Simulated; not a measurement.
Ionisation ladder of ruthenium, from Ru I to Ru XXII. Each ion is in the ground configuration listed by NIST, and IE = E(next ion) - E(this ion). Method: scalar-relativistic Kohn-Sham, BLYP, spin-polarised, spherical densities, finite nucleus; open shells are filled with parallel spins first (spin-orbit coupling, left out, can overturn this in heavy ions); Fermi nuclear charge, rms radius 4.4809 fm; computed with a radial shooting solver on a logarithmic mesh with Libxc functionals.

species,configuration,E (hartree),"IE, Delta-SCF (eV)",-e(HOMO) (eV),HOMO,<r> HOMO (bohr),"IE, NIST (eV)",kind,error (eV)
Ru I,[Kr] 4d7 5s1,-4531.29392,7.698,3.879,4d down,1.75,7.361,exp.,+0.337
Ru II,[Kr] 4d7,-4531.01104,16.763,11.415,4d down,1.68,16.8,semi-emp.,+0.003
Ru III,[Kr] 4d6,-4530.39503,28.551,22.401,4d down,1.56,28.470,semi-emp.,+0.081
Ru IV,[Kr] 4d5,-4529.34581,45.705,38.562,4d up,1.43,45,theory,+0.705
Ru V,[Kr] 4d4,-4527.66618,60.709,53.041,4d up,1.37,59,theory,+1.709
Ru VI,[Kr] 4d3,-4525.43518,76.669,68.548,4d up,1.31,76,theory,+0.669
Ru VII,[Kr] 4d2,-4522.61765,93.461,84.946,4d up,1.26,93,theory,+0.461
Ru VIII,[Kr] 4d1,-4519.18303,110.97,102.12,4d up,1.22,110,theory,+1.0
Ru IX,[Kr],-4515.10497,179.24,169.00,4p,1.03,178.41,semi-emp.,+0.8
Ru X,[Ar] 3d10 4s2 4p5,-4508.51787,200.02,189.64,4p down,1.01,198,theory,+2.0
Ru XI,[Ar] 3d10 4s2 4p4,-4501.16718,221.05,210.55,4p down,0.996,220,theory,+1.1
Ru XII,[Ar] 3d10 4s2 4p3,-4493.04384,248.58,237.40,4p up,0.977,245,theory,+3.6
Ru XIII,[Ar] 3d10 4s2 4p2,-4483.90863,271.21,259.93,4p up,0.962,271,theory,+0.2
Ru XIV,[Ar] 3d10 4s2 4p1,-4473.94194,293.85,282.63,4p up,0.947,295.9,semi-emp.,-2.1
Ru XV,[Ar] 3d10 4s2,-4463.14317,352.52,340.97,4s,0.893,348,theory,+4.5
Ru XVI,[Ar] 3d10 4s1,-4450.18812,379.61,367.62,4s up,0.881,376.3,exp.,+3.4
Ru XVII,[Ar] 3d10,-4436.23756,671.59,644.01,3d,0.373,670,theory,+1.6
Ru XVIII,[Ar] 3d9,-4411.55693,728.04,699.76,3d down,0.367,723,theory,+5.0
Ru XIX,[Ar] 3d8,-4384.80180,785.88,756.92,3d down,0.361,784,theory,+1.9
Ru XX,[Ar] 3d7,-4355.92139,845.01,815.43,3d down,0.355,845,theory,0.0
Ru XXI,[Ar] 3d6,-4324.86793,905.34,875.19,3d down,0.349,905,theory,+0.3
Ru XXII,[Ar] 3d5,-4291.59743,985.01,953.21,3d up,0.341,981,theory,+4.0

Reference values: NIST Atomic Spectra Database (exp. = measured, semi-emp. = semi-empirical, theory = theoretical value adopted there). Errors are taken from the NIST values before rounding. The ionisation energy per charge of the ion left behind rises most, in proportion, at Ru XVII ([Ar] 3d10), from 23.726 to 39.506 eV. Against the entries that are not theoretical the mean signed error is +0.9 % and the largest +4.6 %. Open shells are spherical and high-spin; term and fine-structure splittings are not resolved.

Timing: 23 timed runs behind this took 0.12 to 0.23 s of wall time each (median 0.17 s), on one thread (processor not recorded).
